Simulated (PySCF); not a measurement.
```xyz
9

C      1.2022     0.3521    -0.0380
N     -0.0348    -0.2046     0.5460
Si    -1.5177    -0.3237    -0.1452
H      1.0073     0.7061    -1.0480
H      1.9678    -0.4216    -0.0693
H      1.5489     1.1834     0.5739
H      0.0872    -0.5470     1.4949
H     -1.6686     0.1751    -1.5119
H     -2.5923    -0.9200     0.6483
```

Charge 1, multiplicity 1.

**Question.** Give the Mulliken and meta-Löwdin atomic charges from B3LYP-D3(BJ)/def2-TZVP in PySCF 2.14.0.

**Answer.** 
```
atom  Mulliken (e)  meta-Löwdin (e)
----  ------------  ---------------
C1           -0.23            -0.22
N2           -0.29            -0.44
Si3           0.52             0.92
H4            0.15             0.14
H5            0.18             0.16
H6            0.18             0.16
H7            0.28             0.29
H8            0.11            -0.01
H9            0.10             0.00
```
